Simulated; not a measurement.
An input meant for MnO₂⁺ (charge 1, triplet; atoms displaced at random, 0.03 Å in each coordinate).

```yaml
crystal:
  periodic: [false, false, false]
  atoms:
    - {symbol: Mn, position_ang: [-0.358898, 0.523286, -0.309749]}
    - {symbol: O, position_ang: [0.495499, -0.049849, -0.006155]}
    - {symbol: O, position_ang: [-0.132846, -0.434363, 0.319418]}
basis:
  gaussian: {orbitals: def2-TZVP}
total_charge: 1
magnetization: {spin_polarized: true, initial_magnetization: 2}
hamiltonian: {xc: {name: r2SCANh}}
scf: {omitted_lower_state_checks: [starts]}
output: {forces: true}
```

```sh
$ dft run in.yaml --threads 4 --pin off --events-out ev --progress --plain --max-ram 3916MiB
```

Shortened log:

```
Functional definition: r2SCANh
769 factors; their error is unknown
mean field evaluation 1: about -35318.5875 eV, gradient 1.1e2 eV
mean field evaluation 2: about -35203.2848 eV, gradient 2.2e2 eV
mean field evaluation 4: about -35343.5675 eV, gradient 2.1e1 eV
mean field evaluation 8: about -35344.9845 eV, gradient 4.3e-1 eV
mean field evaluation 16: about -35345.0222 eV, gradient 2.5e-3 eV
mean field -35345.02216389 eV, -1298.9056068063 hartree, gradient 2.3e-5 eV, S^2 2.008685; 0 other end points of the search recorded, 0 dependent functions left out
reference -35345.02217994 eV, -1298.9056073962 hartree; 21, 19 occupied and 86, 88 virtual orbitals, 769 factors
Total energy: -35345.02217994 eV, -1298.9056073962 hartree
Atom 0 at    -0.358898     0.523286    -0.309749 Å, force  -104.570667   125.554392   -74.886419 eV/Å
Atom 1 at     0.495499    -0.049849    -0.006155 Å, force   205.612881    11.619187   -28.770524 eV/Å
Atom 2 at    -0.132846    -0.434363     0.319418 Å, force  -101.042215  -137.173579   103.656943 eV/Å
Dipole moment:    -0.015627     0.185690    -0.124858 e Å
Checks for a lower state left out: starts
```

In this input the geometry is squeezed to about two thirds of its size. Self-consistency was reached. The result belongs to that input, not to the species as meant.

Run time: the calculation behind this (3 atoms in its input) took 2.3 s on 4 threads of Intel Xeon at 2.6 GHz. The host was shared with other jobs. The program was a development build.
